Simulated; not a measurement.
```yaml
crystal:
  periodic: [false, false, false]
  atoms:
    - {symbol: S, position_ang: [-1.465113, 1.509839, -1.361412]}
    - {symbol: Si, position_ang: [-0.191320, 1.430819, 0.360027]}
    - {symbol: C, position_ang: [0.180193, -0.315221, 0.888033]}
    - {symbol: Ge, position_ang: [0.765076, -1.479335, -0.581512]}
    - {symbol: H, position_ang: [-2.508620, 0.917937, -0.755209]}
    - {symbol: H, position_ang: [-0.795768, 2.202891, 1.478759]}
    - {symbol: H, position_ang: [1.048293, 2.110475, -0.094084]}
    - {symbol: H, position_ang: [-0.701417, -0.765103, 1.353239]}
    - {symbol: H, position_ang: [0.967771, -0.288795, 1.648260]}
    - {symbol: H, position_ang: [1.700906, -0.705802, -1.525682]}
    - {symbol: H, position_ang: [-0.449995, -1.985579, -1.371424]}
    - {symbol: H, position_ang: [1.526995, -2.687226, -0.004994]}
basis:
  gaussian: {orbitals: cc-pVTZ, fitting: {mean_field: def2-universal-jkfit}}
total_charge: -1
magnetization: {spin_polarized: false, initial_magnetization: 1}
hamiltonian: {xc: {name: wB97X}}
```

```sh
$ dft run in.yaml --threads 4 --pin off --events-out ev --progress --plain --max-ram 10444MiB
```

Shortened log:

```
Functional definition: wB97X
741 factors; integrals over basis functions are off by at most 1.1e0 eV
741 factors; integrals over basis functions are off by at most 1.6e-6 eV
mean field evaluation 1: about -76397.9893 eV, gradient 3.1e1 eV
mean field evaluation 2: about -76397.9921 eV, gradient 3.1e1 eV
mean field evaluation 4: about -76400.3195 eV, gradient 2.7e0 eV
mean field evaluation 8: about -76400.3711 eV, gradient 2.7e-1 eV
mean field evaluation 16: about -76400.4630 eV, gradient 2.0e-1 eV
mean field evaluation 32: about -76400.4560 eV, gradient 1.3e0 eV
mean field -76400.46953857 eV, -2807.6654694443 hartree, gradient 4.9e-6 eV, S^2 0.750000; 6 other end points of the search recorded, 0 dependent functions left out
reference -76400.46951111 eV, -2807.6654684352 hartree; 39, 38 occupied and 214, 215 virtual orbitals, 741 factors
Total energy: -76400.46951111 eV, -2807.6654684352 hartree
```

Hardware: 4 threads of an INTEL XEON PLATINUM 8581C on a shared host. Wall time 29 s, peak host memory 1.3 GiB.

Hardware for the timed run behind this: 4 threads of Intel Xeon Platinum 8581C. The machine was shared with other jobs. The program was a development build.
